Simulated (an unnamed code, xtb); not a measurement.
**Relative energy of two structures of CH3FMgN+**

We compare a, a singlet given by its coordinates, with b, a singlet given by its coordinates. Both are isolated ions in the gas phase, relaxed with B3LYP-D3(BJ)/def2-SVP.

a (Å):

```yaml
atoms:
  - { symbol: C, position_ang: [-1.3574, -2.0030, 0.3548] }
  - { symbol: F, position_ang: [-4.7072, 0.0254, 0.2060] }
  - { symbol: Mg, position_ang: [-3.2569, -0.9293, 0.3144] }
  - { symbol: N, position_ang: [-0.2219, -1.6865, -0.1688] }
  - { symbol: H, position_ang: [-1.2989, -2.9672, 0.8893] }
  - { symbol: H, position_ang: [0.6152, -2.2757, -0.0842] }
  - { symbol: H, position_ang: [-0.0788, -0.8257, -0.7047] }
```

Close contacts (Å): C1–Mg3 2.18, C1–N4 1.29, F2–Mg3 1.74, C1–H5 1.10, N4–H6 1.03, N4–H7 1.02.

b (Å):

```json
{"atom": "C", "x (Å)": "-0.9068", "y (Å)": "-1.0300", "z (Å)": "1.0833"}
{"atom": "F", "x (Å)": "-0.1469", "y (Å)": "-0.0711", "z (Å)": "1.4937"}
{"atom": "Mg", "x (Å)": "-2.4620", "y (Å)": "-2.5765", "z (Å)": "-1.0832"}
{"atom": "N", "x (Å)": "-1.2548", "y (Å)": "-1.1447", "z (Å)": "-0.1394"}
{"atom": "H", "x (Å)": "-1.2171", "y (Å)": "-1.7234", "z (Å)": "1.8778"}
{"atom": "H", "x (Å)": "-0.8541", "y (Å)": "-0.3901", "z (Å)": "-0.7162"}
{"atom": "H", "x (Å)": "-3.4195", "y (Å)": "-3.7203", "z (Å)": "-1.8053"}
```

Close contacts (Å): C1–F2 1.29, C1–N4 1.28, Mg3–N4 2.10, C1–H5 1.10, Mg3–H7 1.66, N4–H6 1.03.

Which of the two would you expect CCSD(T)/def2-TZVP electronic energies to favour?

Structure a; the calculation gives E(b) − E(a) = +28.9 kcal/mol.

The same difference at several levels:

```csv
level,geometry,E(b) − E(a) (kcal/mol),departure from the last row (kcal/mol),"job, with rough time for the two"
B3LYP-D3(BJ)/def2-SVP,B3LYP-D3(BJ)/def2-SVP,+24.7,−4.2,"optimisation, 53 s"
HF/def2-TZVP,B3LYP-D3(BJ)/def2-SVP,+28.0,−0.8,part of the CCSD(T) run
MP2/def2-TZVP,B3LYP-D3(BJ)/def2-SVP,+30.2,+1.3,part of the CCSD(T) run
CCSD(T)/def2-TZVP,B3LYP-D3(BJ)/def2-SVP,+28.9,,"single point, 98 s"
```

None of the levels shown reverses the order. The largest departure from CCSD(T)/def2-TZVP is that of B3LYP-D3(BJ)/def2-SVP, 4.2 kcal/mol. Levels run at GFN2-xTB geometries aren't shown.

With harmonic frequencies from B3LYP-D3(BJ)/def2-SVP (ideal gas, rigid rotor, one conformer each, 298.15 K, 1 atm): the zero-point term adds −3.0 kcal/mol; ΔH is +25.9 and ΔG +26.4 kcal/mol.

The correlated steps freeze 4 core orbitals; the last core shell of Mg is correlated, in a basis made for valence electrons. Run with the unnamed code; the last row on 1 thread of Arm Neoverse V2 on a shared host.

Run times: on one thread of Arm Neoverse V2. The machines were shared, so the times are rough. The unnamed code was a development build.
